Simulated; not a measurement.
Reactions of C₂H₆B₂ (`BC=CB`).

Computed with an electronic-structure code on PBE0-D4/def2-TZVP structures; ΔE is electronic, products minus reactants. CCSD(T)/CBS is the MP2 limit (def2-TZVPP, def2-QZVPP) plus CCSD(T) − MP2 in def2-TZVPP, frozen cores. This one scheme is used for every species. Double bonds are as drawn, so ΔE can hold a change between cis and trans. DFT in def2-TZVPP. One conformer a species, not always the lowest. Close contacts that the SMILES don't draw, and that count in the energies: Cl···B 2.12 Å in `BC(Cl)C(=C)F`.

| reaction | B2PLYP (kJ/mol) |
| --- | --- |
| `B/C=C/B` + `C=C(F)CCl` → `BC(Cl)C(=C)F` + `BC=C` | -3 |
| `B/C=C/B` + `CCN` → `BNCC` + `BC=C` | -149 |
| `B/C=C/B` + dimethylamine → `BN(C)C` + `BC=C` | -152 |
| `B/C=C/B` + `N=CO` → `BN=CO` + `BC=C` | -101 |
| `B/C=C/B` + `C=CCC` → `B/C=C/CC` + `BC=C` | -23 |
| `B/C=C/B` + H₂O → `B/C=C/O` + BH₃ | 37 |
| `B/C=C/B` + `BN([SiH3])CC` → `BN(B)CC` + `B/C=C/[SiH3]` | -51 |
| `B/C=C/B` + `N#CO` → `BOC#N` + `BC=C` | -118 |
| `B/C=C/B` + H₂S → `BS` + `BC=C` | -90 |
| `B/C=C/B` + `N=C(O)[SiH3]` → `B/N=C(/O)[SiH3]` + `BC=C` | -104 |

Give the CCSD(T)/CBS values in the same order. (Best estimate.)

The calculation gave: -4, -146, -152, -93, -21, 50, -50, -115, -88, -96 kJ/mol.

Largest T1 diagnostic: 0.016, for `BOC#N`.

Wall times of runs on species here (3 to 15 atoms): PBE0-D4/def2-TZVPP single point (24 runs), 0.2 to 12 s each; PBE0-D4/def2-TZVP vibrational analysis (21 runs), 0.8 s to 7.2 min each. They ran on 2 to 4 threads of various AMD EPYC, Arm Neoverse and Intel Xeon processors (where recorded). Some hosts were shared with other jobs. The program was a development build.
